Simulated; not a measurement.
Consider the redistribution: `[CH3][GeH]([Cl])[CH]=O` + `C[O][GeH]([F])[F]` → `O=[CH][GeH2][Cl]` + `CC[O][GeH]([F])[F]`.

Isolated molecules relaxed with PBE0-D4/def2-TZVP; ΔE leaves out vibrations. CCSD(T)/CBS is the MP2 limit (def2-TZVPP, def2-QZVPP) plus CCSD(T) − MP2 in def2-TZVPP, frozen cores. DFT in def2-TZVPP. B3LYP here is the variant with VWN-RPA as its local correlation; programs differ in this. For Ge outer-core shells are correlated without core-valence functions, which leaves a few kJ/mol of doubt a bond. Scalar relativity is left out up to krypton. One conformer a species, not always the lowest.

```tsv
level	ΔE (kcal/mol)
r2SCAN-D4	8.5
r2SCAN	8.4
PBE0	8.0
B3LYP	8.0
HF/def2-TZVPP	7.4
MP2/def2-TZVPP	10.0
CCSD(T)/def2-TZVPP	9.1
HF/CBS(def2)	7.1
```

Q: What does CCSD(T)/CBS give? (An estimate is asked.)

A: Computed: +9.0 kcal/mol. The listed levels differ from it by -0.5, -0.6, -1.0, -1.0, -1.6, 1.0, 0.1, -1.9 kcal/mol.

Largest T1 diagnostic among the species: 0.013.

In def2-TZVPP, CCSD(T) changes the Hartree–Fock value by +1.7 kcal/mol (the triples alone add +0.2 kcal/mol) and MP2 changes it by +2.6 kcal/mol.

CCSD(T)/CBS has its own doubt, a few kJ/mol and more with outer-core shells, so smaller differences from it don't rank the levels.

Wall-clock times of runs on species here: PBE0-D4/def2-TZVP vibrational analysis (3 runs), 2.1 to 3.4 min each. They ran on 2 to 4 threads of Arm Neoverse N1 or Arm Neoverse V2 (where recorded), plus one NVIDIA H100 GPU for one of the runs. Some shared hosts and GPUs; development build.
